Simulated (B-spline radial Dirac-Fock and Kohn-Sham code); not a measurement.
**Auger decay of the 3p1/2 hole in Es**

System: atomic einsteinium, [Rn] 5f11 7s1 7p1 (not the ground configuration).

Input file task.json (cfg lists n, l and occupation; rrms is the nuclear radius in fm):

```json
{"items": [{
  "Z": 99,
  "q": 0,
  "cfg": [[1, 0, 2], [2, 0, 2], [2, 1, 6], [3, 0, 2], [3, 1, 6], [3, 2, 10], [4, 0, 2], [4, 1, 6], [4, 2, 10], [4, 3, 14], [5, 0, 2], [5, 1, 6], [5, 2, 10], [5, 3, 11], [6, 0, 2], [6, 1, 6], [7, 0, 1], [7, 1, 1]],
  "A": 252,
  "rrms": 5.8505,
  "do": ["binding", "quiet", "decay"],
  "holes": ["K", "L1", "L2", "L3", "M1", "M2", "M3", "M4", "M5", "N1", "N2", "N3", "N4", "N5", "N6", "N7"]
}]}
```

Launch: `python xray_run.py task.json out`

Level of theory: independent-particle rates on relativistic LDA orbitals of the hole state (multipoles up to L = 3, Coulomb Auger matrix elements, transition energies from Dirac-Fock); a radial finite-basis atomic code. Kinetic energies are configuration averages from the vacuum level; the two-hole energies are estimated from single-hole states.

```csv
transition,kinetic energy (eV),width (meV),share (%)
M2-M4N1,2.72,740,4.5
M2-M4N2,197.7,854,5.2
M2-M3N4,212.9,187,1.1
M2-M5N1,251.5,119,0.7
M2-M3N5,278.0,330,2.0
M2-M5N2,445.5,959,5.9
M2-M4N3,556.8,450,2.7
M2-M3N6,–,466,2.8
M2-M3N7,–,360,2.2
M2-M4N4,863.8,274,1.7
M2-M4N5,926.4,523,3.2
M2-M4N6,–,2680,16.4
M2-M4N7,–,4260,26.0
M2-M4O1,1479.0,213,1.3
M2-M4O2,1561.1,179,1.1
M2-M5N6,–,163,1.0
M2-M5O2,1809.3,150,0.9
M2-M4O6,1923.1,180,1.1
M2-M4O7,1925.0,293,1.8
M2-N2N3,3491.7,160,1.0
M2-N2N4,3802.9,166,1.0
M2-N2N5,3860.5,254,1.6
M2-N2N7,–,170,1.0
M2-N6N7,–,178,1.1
```

A dash stands for an energy that rests on an unreliable hole state.

Coster-Kronig rates are the weakest part of this model and often come out 1.5 to 2.5 times too large. The listed channels hold 87 % of the non-radiative rate. Summed by principal shells, of 16.4 eV in all: MMN 77.0 %, MMO 10.4 %, MNN 8.6 %, MNO 2.7 %, MMP 0.9 %, MNP 0.3 %.

Values without a named source are computed, but for edge energies of neutral atoms, which are taken from tables.
